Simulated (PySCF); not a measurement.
Ga(F)3(NH3) (F3GaH3N), SMILES N.[F][Ga]([F])[F] (of its parts, which are bonded in the computed structure), neutral, multiplicity 1.

The structure is a stationary point at r2SCAN-D4/def2-SVP. The structure was generated by enumeration; whether it is a known compound was not checked.

Computed with PBE/def2-TZVP (PySCF).

Isolated molecule, no solvent.

Computed frontier levels, gap, dipole moment and polarisability:
| Item | Value |
|---|---|
| highest occupied level | -8.25 eV |
| lowest empty level | -1.65 eV |
| orbital gap | 6.60 eV |
| dipole moment | 6.36 D |
| quadrupole, principal values (traceless, Buckingham form, about the centre of nuclear charge) | -8.76, -8.76, 17.52 D·Å |
| mean static polarisability | 34.4 bohr³ (5.09 Å³) |
| polarisability, principal values | 33.7, 33.7, 35.7 bohr³ |
